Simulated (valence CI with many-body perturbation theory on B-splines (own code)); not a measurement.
**Md³⁶⁺ in brief**

Level of theory: valence CI with perturbative core correlation (CI+MBPT): five valence electrons over a frozen Dirac-Fock core [Kr] 4d10 4f14, radial functions for each j: 11 s, 11 p, 10 d, 8 f, 5 g, 2 h, with the one-electron correlation potential Σ1 (screened to all orders), the two-electron term Σ2, the three-electron term Σ3, Breit, model QED; selected single and double excitations, second order for the rest, scaled by the run's own slope (own B-spline code, finite nucleus).

The last digits are not significant, and no measured levels were compared; by estimate large intervals hold to a few tenths of a per cent, small ones and those within an open d or f shell to about a per cent. Among the levels kept, up to 260 cm⁻¹ of a level comes from second order outside the variational space, and about a tenth of that is noise between levels of different J, which matters for small intervals. The list stops below the first excitations out of the core.

Levels are named by their leading jj configuration (3d3/2^4 stands for four electrons in 3d with j = 3/2), which in mixed levels can hold well under half, so a name can repeat and another be missing.

Rates and lifetimes use the calculated energies. Strong lines usually hold to 10 to 20 %, long lifetimes can be off by a factor of two.

Question: What is the ground level?

Answer: (5s^2 5p1/2^2 5p3/2) J=3/2, composition 48 % 5s2 5p3 2P° + 27 % 5s2 5p3 2D° + 24 % 5s2 5p3 4S°, g = 1.347.

Question: Among levels below 255.89 eV, which E1 lines absorb most strongly from the ground level?

Answer: to (5s 5p1/2^2 5p3/2^2) J=3/2 at 5.501 nm, f = 0.536; to (5s^2 5p1/2^2 5d5/2) J=5/2 at 7.691 nm, f = 0.533; to (5s 5p1/2^2 5p3/2^2) J=5/2 at 5.805 nm, f = 0.205.

Question: How well does LS coupling describe the low levels?

Answer: Among the lowest 9 levels the leading LS term, summed over configurations, holds 62 % on average. For single configurations the figures are 61 % in LS and 98 % in jj coupling. Terms mix most in the J = 5/2 level at 161.21 eV, where the leading one holds 34 %.

Question: Name the longest-lived excited levels whose lifetime is computed, and their main decay.

Answer: (5s^2 5p1/2 5p3/2^2) J=5/2 at 130.49 eV lives 140 ns, mostly by E2 to (5s^2 5p1/2^2 5p3/2) J=3/2; (5s^2 5p1/2 5p3/2^2) J=1/2 at 135.55 eV lives 72.5 ns, mostly by M1 to (5s^2 5p1/2^2 5p3/2) J=3/2; (5s^2 5p1/2 5p3/2^2) J=3/2 at 126.65 eV lives 51.8 ns, mostly by M1 to (5s^2 5p1/2^2 5p3/2) J=3/2.

Question: Where does the other parity begin?

Answer: At (5s^2 5p1/2^2 5d3/2) J=3/2, 133.11 eV.

Question: What is the ionisation energy?

Answer: 1281.5 eV; NIST lists 1290 ± 60 eV (theoretical).

The run behind this took 2.4 min of wall time on one thread of Arm Neoverse V1. The host was shared with other jobs, which can slow a run.
